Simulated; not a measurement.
Correlation energies from several functionals, in hartree. Species: N3+ [He] 2s2; Ra86+ [He]. All-electron calculation, non-relativistic Kohn-Sham, LDA (Slater exchange, Perdew-Wang correlation), spin-polarised, spherical densities, point nucleus. Program: a radial shooting solver on a logarithmic mesh with Libxc functionals. Every spin shell is full or empty, so the densities are truly spherical. Functionals are evaluated on that one density, not self-consistently.

functional        N3+      Ra86+
PW92         -0.29172   -0.33136
VWN5         -0.29302   -0.33184
PZ           -0.29130   -0.33333
Wigner       -0.20350   -0.11242
Chachiyo     -0.28579   -0.33093
PBE         -0.098562  -0.048147
PBEsol       -0.12178  -0.063124
PW91         -0.11305  -0.081487
AM05         -0.25588   -0.28854
OP (B88)     -0.12844  -0.084097
revTPSS      -0.10521  -0.050921

Of two timed runs behind this, the shorter took 0.05 s of wall time and the longer 0.07 s, on one thread (processor not recorded).
